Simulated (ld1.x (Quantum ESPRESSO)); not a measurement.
# Pseudopotential generation for Cr (Z = 24): TM, PBE, scalar-relativistic.

Input for ld1.x (Quantum ESPRESSO) 7.5:

```
&input
   title='Cr', zed=24., rel=1, dft='PBE', iswitch=3,
   config='[Ar] 3d5 4s1 4p0',
   nld=3, rlderiv=4.55, eminld=-2.0, emaxld=5.0, deld=0.02
 /
 &inputp
   pseudotype=2, tm=.true., lloc=0,
   nlcc=.false.,
   file_pseudopw='Cr.UPF', file_wfcaegen='ae.wfc', file_wfcncgen='nc.wfc', file_beta='beta', file_chi='chi'
 /
3
4P  2  1   0.00   0.00  4.20  4.20  0.0
3D  3  2   5.00   0.00  2.05  2.05  0.0
4S  1  0   1.00   0.00  1.85  1.85  0.0
 &test
   configts(1)='3d5 4s1 4p0'
 /
```

Command:

```bash
ld1.x < Cr.in > Cr.out
```

Resulting log (shortened: banner, matrices, multipoles, cross overlaps and the repeated all-electron block are left out):

```
Program LD1 v.7.5
     --------------------------- All-electron run ----------------------------

     Cr
     scalar relativistic calculation

     atomic number is 24.00
     dft =PBE   lsd =0 sic =0 latt =0  beta=0.20 tr2=1.0E-14
     Exchange-correlation= PBE
                           (   1   4   3   4   0   0   0)
     mesh =1183 r(mesh) =  99.18097 a.u. xmin = -7.00 dx = 0.01250
     1 Ry =  13.60569312 eV, c = 137.03599908

     n l     nl                  e(Ry)          e(Ha)          e(eV)
     1 0     1S 1( 2.00)      -432.2430      -216.1215     -5880.9659
     2 0     2S 1( 2.00)       -49.0343       -24.5172      -667.1462
     2 1     2P 1( 6.00)       -41.2106       -20.6053      -560.6988
     3 0     3S 1( 2.00)        -5.4382        -2.7191       -73.9910
     3 1     3P 1( 6.00)        -3.3400        -1.6700       -45.4429
     3 2     3D 1( 5.00)        -0.2141        -0.1070        -2.9129
     4 0     4S 1( 1.00)        -0.2945        -0.1473        -4.0069
     4 1     4P 1( 0.00)        -0.0727        -0.0363        -0.9885

     final scf error:  2.9E-15 reached in  30 iterations

     Etot =   -2101.058399 Ry,   -1050.529200 Ha,  -28586.355814 eV

     Ekin =    2122.324354 Ry,    1061.162177 Ha,   28875.693865 eV
     Encl =   -5013.937674 Ry,   -2506.968837 Ha,  -68218.097330 eV
     Eh   =     887.776586 Ry,     443.888293 Ha,   12078.815786 eV
     Exc  =     -97.221665 Ry,     -48.610832 Ha,   -1322.768135 eV

     normalization and overlap integrals

     s(1S/1S) =  1.000000  <r> =   0.0636  <r2> =    0.0054  r(max) =   0.0417
     s(2S/2S) =  1.000000  <r> =   0.2931  <r2> =    0.1015  r(max) =   0.2428
     s(2P/2P) =  1.000000  <r> =   0.2598  <r2> =    0.0831  r(max) =   0.1988
     s(3S/3S) =  1.000000  <r> =   0.9019  <r2> =    0.9400  r(max) =   0.7764
     s(3P/3P) =  1.000000  <r> =   0.9660  <r2> =    1.1034  r(max) =   0.7961
     s(3D/3D) =  1.000000  <r> =   1.5165  <r2> =    3.3298  r(max) =   0.8369
     s(4S/4S) =  1.000000  <r> =   3.4357  <r2> =   13.7956  r(max) =   2.7441
     s(4P/4P) =  1.000000  <r> =   5.2574  <r2> =   33.3166  r(max) =   3.9430

     ------------------------ End of All-electron run ------------------------

     --------------------- Generating NC pseudopotential ---------------------

      Generating local pot.: lloc=0, matching radius rcloc =   1.8500

      Wfc   4P  rcut= 4.250  Using Troullier-Martins method

      Wfc   3D  rcut= 2.058  Using Troullier-Martins method

     ------------------- End of pseudopotential generation -------------------

     Computing logarithmic derivative in   4.55268
     Computing logarithmic derivative in   4.55268
     Computing the partial wave expansion
       no projector for channel:   0
     R is outside the sphere for l=    1 j= 0.00
     R is outside the sphere for l=    2 j= 0.00

     ---------------------- Testing the pseudopotential ----------------------

     Cr
     scalar relativistic calculation

     atomic number is 24.00   valence charge is  6.00
     dft =PBE   lsd =0 sic =0 latt =0  beta=0.20 tr2=1.0E-14
     mesh =1183 r(mesh) =  99.18097 xmin = -7.00 dx = 0.01250

     n l     nl             e AE (Ry)        e PS (Ry)    De AE-PS (Ry)
     3 2     3D   1( 5.00)       -0.21409       -0.21409        0.00000
     1 0     4S   1( 1.00)       -0.29450       -0.29450       -0.00000
     2 1     4P   1( 0.00)       -0.07265       -0.07265        0.00000

     eps = 2.5E-15  iter = 25

     Etot =   -2101.058399 Ry,   -1050.529200 Ha,  -28586.355814 eV
     Etotps =   -18.696069 Ry,      -9.348035 Ha,    -254.372981 eV

     Ekin =      33.180917 Ry,      16.590459 Ha,     451.449377 eV
     Encl =     -29.560122 Ry,     -14.780061 Ha,    -402.185944 eV
     Ehrt =      18.691095 Ry,       9.345547 Ha,     254.305298 eV
     Ecxc =      -4.699618 Ry,      -2.349809 Ha,     -63.941558 eV
     Epseu=     -36.308342 Ry,     -18.154171 Ha,    -494.000155 eV

     ---------------------- End of pseudopotential test ----------------------
```

Generation and configuration tests took about 1.7 s on one core of a shared server CPU.
